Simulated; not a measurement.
Reaction (ligand exchange at the Si–N bond): `C=C[Si](N)(O)Cl` + CH₃OH → `C=C[Si](O)(Cl)OC` + NH₃

Program: an electronic-structure code. Geometries: PBE0-D4/def2-TZVP. ΔE: electronic, gas phase. CCSD(T)/CBS adds triple-zeta CCSD(T) − MP2 to the extrapolated MP2 energy (def2 sets, frozen cores). This one scheme is used for every species. Functionals use def2-TZVPP. Each species was taken in one conformer, which may not be the lowest.

| level | ΔE (kJ/mol) |
| --- | --- |
| r2SCAN-D4 | -54.1 |
| PBE0-D4 | -49.9 |
| B2PLYP | -53.5 |
| PBE | -46.7 |
| r2SCAN | -53.0 |
| MP2/def2-TZVPP | -55.1 |
| HF/CBS(def2) | -54.6 |
| MP2/CBS(def2) | -54.8 |

(1) What does CCSD(T)/CBS give? (Estimate.)

Largest T1 diagnostic among the species: 0.011.

Answers

(1) The calculation gave: -54.3 kJ/mol. The listed levels differ from it by 0.2, 4.4, 0.8, 7.6, 1.3, -0.8, -0.3, -0.5 kJ/mol.

The D4 term adds −4.4 kJ/mol with B3LYP and −2.8 kJ/mol with PBE0; it sums over pairs of atoms, weighted by their polarisabilities, and B3LYP, whose exchange is more repulsive, gets the larger term.

B3LYP here is the variant with VWN-RPA as its local correlation; programs differ in this.

CCSD(T)/CBS has its own doubt, a few kJ/mol and more with outer-core shells, so smaller differences from it don't rank the levels.

Wall-clock times of runs on species here (4 to 14 atoms): PBE0-D4/def2-TZVPP single point (4 runs), 0.46 to 2.9 s each on 2 threads, plus one NVIDIA H100 GPU for 2 of the runs; PBE0-D4/def2-TZVP vibrational analysis (2 runs), 7.5 to 29 s each on 2 threads. The processor was AMD EPYC 7R13 (where recorded). Some hosts and some GPUs were shared, so the times are rough. The program was a development build.
